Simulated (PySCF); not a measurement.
Predicted microwave data (PBE0-D3(BJ)/def2-SVP geometry optimisation, gas phase (PySCF)) for one isomer of C2H7ClSi:

| Quantity | Value |
| --- | --- |
| Rotational constants | A = 14327, B = 1860, C = 1714 MHz |
| Dipole components | \|μa\| = 2.01 D, \|μb\| = 0.02 D, \|μc\| = 0.00 D |
| Inertial defect | -12.26 u·Å² |
| κ | -0.98 |

Problem. Which structure is it? (One computed conformer of each.)
A. `[SiH3:1][CH2:2][CH2:3][Cl:4]` with Si1–C2–C3–Cl4 180°
B. `C[SiH](C)Cl` (chlorodimethylsilane)
C. `[CH3:1][CH2:2][SiH2:3][Cl:4]` with C1–C2–Si3–Cl4 -179° (ethylchlorosilane)

Solution. C. It is CC[SiH2]Cl, a near-prolate asymmetric top, point group Cs. The candidates at the same level (rigid rotor, commonest isotopes):

```csv
SMILES,A (MHz),B (MHz),C (MHz),μa (D),μb (D),μc (D),Δ (u·Å²),point group,rotor
C[SiH](C)Cl,5349,3225,2275,2.13,0.01,0.21,-29.07,–,asymmetric top
[SiH3]CCCl,22484,1432,1392,1.39,0.25,0.00,-12.27,Cs,near-prolate asymmetric top
CC[SiH2]Cl,14327,1860,1714,2.01,0.02,0.00,-12.26,Cs,near-prolate asymmetric top
```

`C[SiH](C)Cl` has B 73 % too high; `[SiH3]CCCl` has A 57 % too high. In the right answer the mirror of this Cs structure is the ab plane, so μc vanishes by symmetry (the 0.01 D computed is a residue). No structure here is proved a minimum.

Cost: 3 timed runs behind this (PBE0-D3(BJ)/def2-SVP geometry optimisation; inputs of 11 atoms) took 12 to 14 s of wall time each, on one thread of Intel Xeon Platinum 8375C (where recorded). Some hosts were shared, so the times are rough.
